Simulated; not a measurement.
C13H13S, that is methyldiphenylsulfonium with one electron more. Charge 0, multiplicity 2. Geometry PBE0-D4/def2-SVP, that of the charge +1 singlet; atoms count from 1.

```tsv
atom	x (Å)	y (Å)	z (Å)
C1	-1.711	1.990	-0.461
S2	-1.459	0.364	0.263
C3	-0.798	-0.592	-1.088
C4	0.518	-0.437	-1.524
C5	0.952	-1.207	-2.598
C6	0.082	-2.109	-3.214
C7	-1.226	-2.257	-2.757
C8	-1.678	-1.499	-1.679
C9	-0.118	0.562	1.412
C10	-0.007	-0.452	2.367
C11	1.027	-0.387	3.295
C12	1.920	0.685	3.272
C13	1.786	1.697	2.322
C14	0.764	1.644	1.377
H15	-0.809	2.329	-0.985
H16	-1.999	2.675	0.348
H17	-2.542	1.876	-1.171
H18	1.201	0.256	-1.027
H19	1.980	-1.105	-2.953
H20	0.434	-2.711	-4.054
H21	-1.900	-2.971	-3.236
H22	-2.699	-1.617	-1.306
H23	-0.719	-1.281	2.388
H24	1.127	-1.173	4.046
H25	2.725	0.736	4.009
H26	2.481	2.539	2.314
H27	0.668	2.444	0.642
```

Estimate the Mulliken populations from the PBE0/def2-SVP orbitals of the program.


```
atom  charge (e)  spin (α − β)
  C1       -0.11          0.06
  S2        0.14          0.14
  C3       -0.17          0.09
  C4        0.01          0.16
  C5       -0.02         -0.09
  C6       -0.04          0.25
  C7       -0.03         -0.07
  C8        0.01          0.12
  C9       -0.15          0.08
 C10        0.05          0.07
 C11       -0.03         -0.03
 C12       -0.04          0.21
 C13       -0.02         -0.09
 C14       -0.03          0.16
 H15        0.10          0.00
 H16        0.09          0.01
 H17        0.10          0.00
 H18        0.02         -0.01
 H19        0.02          0.00
 H20        0.01         -0.01
 H21        0.02          0.00
 H22        0.01         -0.01
 H23        0.02          0.00
 H24        0.02          0.00
 H25        0.01         -0.01
 H26        0.02          0.00
 H27        0.00         -0.01
```
Mulliken values depend strongly on the basis.

Where does the spin sit?

Summed by element: C 0.89, S 0.14, H -0.03, of 1 unpaired in all. Largest on single atoms: C6 0.25, C12 0.21, C4 0.16.

And the Mayer bond orders between heavy atoms (over 0.3)?

C1–S2 0.85 (1.80 Å); S2–C3 0.96 (1.78 Å); S2–C9 0.99 (1.78 Å); C3–C4 1.27 (1.40 Å); C3–C8 1.28 (1.40 Å); C4–C5 1.47 (1.39 Å); C5–C6 1.34 (1.40 Å); C6–C7 1.34 (1.39 Å); C7–C8 1.47 (1.39 Å); C9–C10 1.29 (1.40 Å); C9–C14 1.28 (1.40 Å); C10–C11 1.49 (1.39 Å); C11–C12 1.31 (1.39 Å); C12–C13 1.38 (1.39 Å); C13–C14 1.43 (1.39 Å).
